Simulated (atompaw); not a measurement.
**How hard is this americium PAW (atompaw) potential?**

Am (Z = 95), PAW, made with atompaw 4.2.0.5 (PBEsol, scalar-relativistic). Core [Xe] 4f14 5d10 5f7, reference 6s2 6p6 6d0 7s2 7p0. Waves: 6s (bound): rc 2.40 bohr; 7s (bound): rc 2.65 bohr; 6p (bound): rc 2.10 bohr; 7p (bound, empty): rc 3.00 bohr; 6d (bound, empty): rc 3.00 bohr; 6d channel at 2.6 Ry: rc 3.00 bohr. Local part: vpsmatchnc scheme with l = 3 at 0 Ry, radius 2.35 bohr. Core correction: smooth core density matched at 2.10 bohr. Augmentation charge: sinc compensation charge, radius 2.25 bohr; PAW radius 3.00 bohr; waves and projectors: custom polynom2 7 10 vanderbiltortho.

The pseudo-atom Hamiltonian at the reference potential is diagonalised in spherical Bessel functions j_l(qr) that vanish at 20 bohr, with q² up to the cutoff. All-electron valence levels (Ry): 6s -3.7407, 7s -0.2873, 6p -1.6829, 7p -0.0667, 6d -0.0882.

Question: How do the lowest levels (Ry) of each channel move with the cutoff, and are there ghosts?

Answer:

| cutoff (Ry) | s #1 | s #2 | s #3 | s #4 | p #1 | p #2 | p #3 | p #4 | d #1 | d #2 | d #3 | f #1 | Σ f·Δε (mRy) |
| --- | --- | --- | --- | --- | --- | --- | --- | --- | --- | --- | --- | --- | --- |
| 8 | -8.6252 | -3.6745 | -0.2853 | 0.0049 | -1.5822 | -0.0657 | 0.0557 | 0.1923 | -0.0794 | 0.0585 | 0.1701 | 0.0113 | 740.4 |
| 10 | -8.9736 | -3.7281 | -0.2854 | 0.0049 | -1.6585 | -0.0663 | 0.0554 | 0.1918 | -0.0849 | 0.0579 | 0.1693 | -0.0794 | 175.6 |
| 15 | -10.4920 | -3.7374 | -0.2864 | 0.0048 | -1.6824 | -0.0664 | 0.0554 | 0.1917 | -0.0867 | 0.0578 | 0.1691 | -0.2051 | 11.3 |
| 18 | -11.0453 | -3.7385 | -0.2870 | 0.0048 | -1.6828 | -0.0665 | 0.0553 | 0.1916 | -0.0874 | 0.0577 | 0.1687 | -0.4138 | 5.6 |
| 25 | -11.2902 | -3.7402 | -0.2871 | 0.0048 | -1.8247 | -1.6824 | -0.0665 | 0.0553 | -0.0879 | 0.0576 | 0.1686 | -0.8326 | 4.7 |
| 30 | -12.7727 | -3.7403 | -0.2872 | 0.0048 | -8.4043 | -1.6829 | -0.0666 | 0.0553 | -0.0880 | 0.0576 | 0.1685 | -0.8461 | 1.2 |
| 40 | -17.3086 | -3.7406 | -0.2872 | 0.0047 | -26.0126 | -1.6829 | -0.0666 | 0.0553 | -0.0881 | 0.0576 | 0.1684 | -1.0257 | 0.4 |
| 45 | -17.6216 | -3.7406 | -0.2873 | 0.0047 | -41.9864 | -1.6829 | -0.0666 | 0.0553 | -0.0881 | 0.0576 | 0.1684 | -1.1205 | 0.3 |
| 400 | -93.5666 | -17.2356 | -3.7407 | -0.2873 | -140.4470 | -11.4395 | -1.6829 | -0.0666 | -49.9894 | -0.0882 | 0.0575 | -1.2781 | 0.0 |

Result: ghost states, extra bound levels that the all-electron valence spectrum of the same l lacks: p at -1910.9 eV, s at -1273.0 eV, d at -680.1 eV, s at -234.5 eV, p at -155.6 eV and 1 more (a true bound ghost makes a file unfit for plane-wave use); 10 mRy is reached at 18 Ry and 1 mRy at 35 Ry.

The atompaw run behind this needed 11 s (wall time) on one thread (processor not recorded).
